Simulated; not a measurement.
Consider the redistribution: `B1C=N1` + `N[SiH](Cl)Br` → `NB1C=N1` + `Cl[SiH2]Br`.

Calculated with an electronic-structure code (gas phase, PBE0-D4/def2-TZVP geometries, no zero-point term in ΔE). CBS: MP2 limit from def2 TZ/QZ plus the TZ coupled-cluster correction, frozen cores. This one scheme is used for every species. DFT in def2-TZVPP. HSE06 is defined as in plane-wave codes. For Br outer-core shells are correlated without core-valence functions, which leaves a few kJ/mol of doubt a bond. Scalar relativity is left out up to krypton. Each species was taken in one conformer, which may not be the lowest.

```json
{"level": "revPBE-D4", "ΔE (kJ/mol)": "-32.1", "difference from CCSD(T)/CBS": "-8.8"}
{"level": "BLYP-D4", "ΔE (kJ/mol)": "-31.6", "difference from CCSD(T)/CBS": "-8.3"}
{"level": "B97M-V", "ΔE (kJ/mol)": "-27.2", "difference from CCSD(T)/CBS": "-3.9"}
{"level": "PBE0-D4", "ΔE (kJ/mol)": "-31.7", "difference from CCSD(T)/CBS": "-8.4"}
{"level": "r2SCANh-D4", "ΔE (kJ/mol)": "-27.6", "difference from CCSD(T)/CBS": "-4.3"}
{"level": "BHLYP-D4", "ΔE (kJ/mol)": "-24.9", "difference from CCSD(T)/CBS": "-1.6"}
{"level": "ωB97X-V", "ΔE (kJ/mol)": "-25.6", "difference from CCSD(T)/CBS": "-2.3"}
{"level": "revPBE", "ΔE (kJ/mol)": "-37.9", "difference from CCSD(T)/CBS": "-14.6"}
{"level": "BLYP", "ΔE (kJ/mol)": "-37.3", "difference from CCSD(T)/CBS": "-14.0"}
{"level": "r2SCANh", "ΔE (kJ/mol)": "-28.3", "difference from CCSD(T)/CBS": "-5.0"}
{"level": "HSE06", "ΔE (kJ/mol)": "-34.2", "difference from CCSD(T)/CBS": "-10.9"}
{"level": "LC-ωPBE", "ΔE (kJ/mol)": "-30.6", "difference from CCSD(T)/CBS": "-7.3"}
{"level": "HF/def2-SVP", "ΔE (kJ/mol)": "-37.9", "difference from CCSD(T)/CBS": "-14.6"}
{"level": "MP2/def2-SVP", "ΔE (kJ/mol)": "-44.7", "difference from CCSD(T)/CBS": "-21.4"}
{"level": "HF/def2-TZVPP", "ΔE (kJ/mol)": "-22.8", "difference from CCSD(T)/CBS": "0.5"}
{"level": "SCS-MP2/def2-TZVPP", "ΔE (kJ/mol)": "-24.5", "difference from CCSD(T)/CBS": "-1.2"}
{"level": "CCSD(T)/CBS", "ΔE (kJ/mol)": "-23.3", "difference from CCSD(T)/CBS": "0"}
```

Largest T1 diagnostic among the species: 0.012.

At CCSD(T), def2-SVP lies −25.9 kJ/mol from the extrapolated value and def2-TZVPP −3.6 kJ/mol. Leaving LDA and LC-ωPBE aside and taking each functional with its dispersion term where it has one, the values, not all of them listed here, spread over 11.0 kJ/mol, from PBE-D4 to ωB97M-V. LDA lies −3.6 kJ/mol from PBE without D4.

CCSD(T)/CBS has its own doubt, a few kJ/mol and more with outer-core shells, so smaller differences from it don't rank the levels.

Wall-clock times of runs on species here (5 to 7 atoms): CCSD(T)/def2-SVP single point (4 runs), 0.4 to 3.5 s each; BLYP-D4/def2-TZVPP single point (4 runs), 0.6 to 1.8 s each; PBE0-D4/def2-TZVPP single point (4 runs), 0.7 to 2.9 s each; B97M-V/def2-TZVPP single point (4 runs), 2.5 to 8 s each; wB97M-V/def2-TZVPP single point (4 runs), 2.7 to 10 s each; PBE0-D4/def2-TZVP vibrational analysis (4 runs), 18 to 90 s each. They ran on 2 to 4 threads of Arm Neoverse V1 or Arm Neoverse V2 (where recorded). Some hosts were shared, so the times are rough. The program was a development build.
